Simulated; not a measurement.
Results of a calculation; reference values are marked as such.
Dispersion coefficients C6 (hartree bohr^6) between ground-configuration atoms and ions, from the Casimir-Polder integral (3/pi) of alpha_A(iw) alpha_B(iw). Level of theory: non-relativistic Kohn-Sham, LB94 model potential, spin-polarised, spherical densities, point nucleus; open shells are filled with parallel spins first (a radial shooting solver on a logarithmic mesh with Libxc functionals). Response by self-consistent Sternheimer equations with the Hartree and adiabatic LDA kernel.

C6,Ar,Ar+,Ar2+,Ar3+,Ar4+,Ar5+,Ar6+
Ar,66.93,,,,,,
Ar+,46.15,32.11,,,,,
Ar2+,33.62,23.51,17.27,,,,
Ar3+,25.45,17.84,13.12,9.977,,,
Ar4+,19.75,13.84,10.18,7.741,6.006,,
Ar5+,15.62,10.92,8.017,6.093,4.729,3.726,
Ar6+,12.63,8.780,6.429,4.880,3.788,2.989,2.406

Static polarisabilities (bohr^3): Ar ([Ar]) 11.44, Ar+ ([Ne] 3s2 3p5) 7.083, Ar2+ ([Ne] 3s2 3p4) 4.895, Ar3+ ([Ne] 3s2 3p3) 3.642, Ar4+ ([Ne] 3s2 3p2) 2.847, Ar5+ ([Ne] 3s2 3p1) 2.315, Ar6+ ([Ne] 3s2) 1.964. The combination rule 2 Ca Cb / ((alpha_b/alpha_a) Ca + (alpha_a/alpha_b) Cb) gives 6.429 for Ar2+-Ar6+, against 6.429 from the integral.

Timing: 7 timed runs behind this needed 0.29 to 0.43 s of wall time each (median 0.37 s), on one thread (processor not recorded).
